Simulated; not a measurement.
Results of a calculation; reference values are marked as such.
O7+, configuration 1s0.75 2p0.25 (fractional occupations, a model configuration). Code: a radial shooting solver on a logarithmic mesh with Libxc functionals. Model: non-relativistic Kohn-Sham, exchange-only r2SCAN, spin-polarised, spherical densities, point nucleus; open shells are filled with parallel spins first; meta-GGA in the generalised Kohn-Sham scheme.

Normalised radial functions P(r) = r R(r), r in bohr:

r	2p up
0.01331	0.0058
0.016	0.0083
0.01939	0.0120
0.0233	0.0171
0.02824	0.0246
0.03394	0.0348
0.04113	0.0496
0.04943	0.0693
0.0599	0.0975
0.072	0.1342
0.08724	0.1853
0.1049	0.2494
0.1271	0.3350
0.1527	0.4366
0.1851	0.5632
0.2224	0.7005
0.2695	0.8517
0.324	0.9927
0.3925	1.1197
0.4718	1.1962
0.5717	1.2028
0.6872	1.1232
0.8327	0.9529
1.001	0.7307
1.213	0.4831
1.458	0.2776
1.766	0.1277
2.123	0.0483

2p up: eigenvalue -185.76 eV, 0 radial nodes, <r> = 0.660 bohr, 90 % of the charge inside 1.06 bohr.

The run behind this needed 0.03 s of wall time on one thread (processor not recorded).
